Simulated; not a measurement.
Species: the neon ion Ne3+. Configuration: [He] 2s2 2p2.75 3p0.25 (fractional occupations, a model configuration). Method: scalar-relativistic Kohn-Sham, LDA (Slater exchange, Perdew-Zunger correlation), spin-polarised, spherical densities, point nucleus; open shells are filled with parallel spins first; computed with a radial shooting solver on a logarithmic mesh with Libxc functionals.

Normalised radial functions P(r) = r R(r), r in bohr:

```
   r/bohr * 2s up (the largest magnitude, 1.18, reaches the edge; | marks zero)
 0.005656                             | *
 0.007132                             |  *
 0.009067                             |  *
  0.01143                             |   *
  0.01454                             |    *
  0.01833                             |     *
   0.0233                             |      *
  0.02939                             |       *
  0.03736                             |         *
  0.04712                             |          *
   0.0599                             |           *
  0.07554                             |            *
  0.09603                             |           *
   0.1211                             |          *
    0.154                             |       *
   0.1942                             |  *
   0.2468                         *   |
   0.3113                  *          |
   0.3957          *                  |
    0.499    *                        |
   0.6344  *                          |
      0.8    *                        |
    1.017         *                   |
    1.283                *            |
     1.63                      *      |
    2.056                          *  |
    2.614                            *|
    3.297                             *
    4.191                             *
    5.285                             *
    6.719                             *
    8.473                             *
```

2s up: eigenvalue -109.14 eV, 1 radial node at r = 0.217 bohr, <r> = 0.786 bohr, 90 % of the charge inside 1.23 bohr.

The run behind this needed 0.1 s of wall time on one thread of Arm Neoverse N1. The host was shared with other jobs, which can slow a run.
